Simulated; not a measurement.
Input (BHLYP/def2-TZVPD):

Input:
```yaml
crystal:
  periodic: [false, false, false]
  atoms:
    - {symbol: C, position_ang: [-1.58664186, 0.37584990, 0.12315250]}
    - {symbol: C, position_ang: [-1.20105588, -1.08023296, -0.25381804]}
    - {symbol: C, position_ang: [0.32611411, -1.07369064, -0.44818871]}
    - {symbol: C, position_ang: [0.81190637, 0.10471824, 0.42597829]}
    - {symbol: C, position_ang: [-0.26821345, 1.17066010, 0.13285936]}
    - {symbol: N, position_ang: [2.15240555, 0.52581073, 0.17060590]}
    - {symbol: H, position_ang: [-2.05129711, 0.40243011, 1.10961106]}
    - {symbol: H, position_ang: [-2.30460105, 0.80723904, -0.57457277]}
    - {symbol: H, position_ang: [-1.47707852, -1.76598344, 0.54822265]}
    - {symbol: H, position_ang: [-1.71367993, -1.42424801, -1.15229051]}
    - {symbol: H, position_ang: [0.58202676, -0.86048649, -1.49061163]}
    - {symbol: H, position_ang: [0.80261963, -2.01520309, -0.17751167]}
    - {symbol: H, position_ang: [0.73728716, -0.18780989, 1.47957011]}
    - {symbol: H, position_ang: [-0.25634316, 1.98374311, 0.85778995]}
    - {symbol: H, position_ang: [-0.07025835, 1.60272856, -0.85290100]}
    - {symbol: H, position_ang: [2.19183000, 0.79308712, -0.82144788]}
basis:
  gaussian:
    orbitals: def2-TZVPD
hamiltonian:
  xc: {name: BHLYP}
magnetization: {spin_polarized: true, initial_magnetization: 1}
output: {forces: true}
```

End of the output:

```
1848 factors; their error is unknown
0.50 GiB of the device are held for the grids
2.11 GiB of device memory are held for the factors and their scratch space
mean field: 3.03 GiB planned
mean field evaluation 1: about -6826.9558 eV, gradient 4.0e1 eV
mean field evaluation 2: about -6828.0913 eV, gradient 3.8e1 eV
mean field evaluation 4: about -6834.7808 eV, gradient 2.1e0 eV
mean field evaluation 8: about -6834.8044 eV, gradient 6.7e-2 eV
mean field evaluation 16: about -6834.7881 eV, gradient 3.2e-4 eV
mean field -6834.78810463 eV, -251.1738300593 hartree, gradient 2.4e-5 eV, S^2 0.756071; 0 other end points of the search recorded, 0 dependent functions left out
the calculation of the forces begins
reference -6834.78832429 eV, -251.1738381319 hartree; 24, 23 occupied and 288, 289 virtual orbitals, 1848 factors
Total energy: -6834.78832429 eV, -251.1738381319 hartree
Atom 0 at    -1.586642     0.375850     0.123152 Å, force     0.029962     0.016897     0.000390 eV/Å
Atom 1 at    -1.201056    -1.080233    -0.253818 Å, force     0.034184     0.000956    -0.003737 eV/Å
Atom 2 at     0.326114    -1.073691    -0.448189 Å, force     0.066299     0.109839     0.077997 eV/Å
Atom 3 at     0.811906     0.104718     0.425978 Å, force    -0.300061    -0.081661     0.008504 eV/Å
Atom 4 at    -0.268213     1.170660     0.132859 Å, force     0.118684    -0.087980     0.026783 eV/Å
Atom 5 at     2.152406     0.525811     0.170606 Å, force    -0.181896     0.071982    -0.464091 eV/Å
Atom 6 at    -2.051297     0.402430     1.109611 Å, force     0.106923    -0.007528    -0.226858 eV/Å
Atom 7 at    -2.304601     0.807239    -0.574573 Å, force     0.163672    -0.105778     0.162666 eV/Å
Atom 8 at    -1.477079    -1.765983     0.548223 Å, force     0.062876     0.158808    -0.183794 eV/Å
Atom 9 at    -1.713680    -1.424248    -1.152291 Å, force     0.113834     0.082423     0.211390 eV/Å
Atom 10 at     0.582027    -0.860486    -1.490612 Å, force    -0.065009    -0.055681     0.228312 eV/Å
Atom 11 at     0.802620    -2.015203    -0.177512 Å, force    -0.124198     0.199209    -0.069214 eV/Å
Atom 12 at     0.737287    -0.187810     1.479570 Å, force     0.026399     0.075227    -0.263570 eV/Å
Atom 13 at    -0.256343     1.983743     0.857790 Å, force    -0.024445    -0.177485    -0.166738 eV/Å
Atom 14 at    -0.070258     1.602729    -0.852901 Å, force    -0.055395    -0.091987     0.218912 eV/Å
Atom 15 at     2.191830     0.793087    -0.821448 Å, force     0.028172    -0.107242     0.443047 eV/Å
Dipole moment:    -0.408280    -0.051434    -0.218943 e Å
```

It need not be the lowest isomer of its formula.
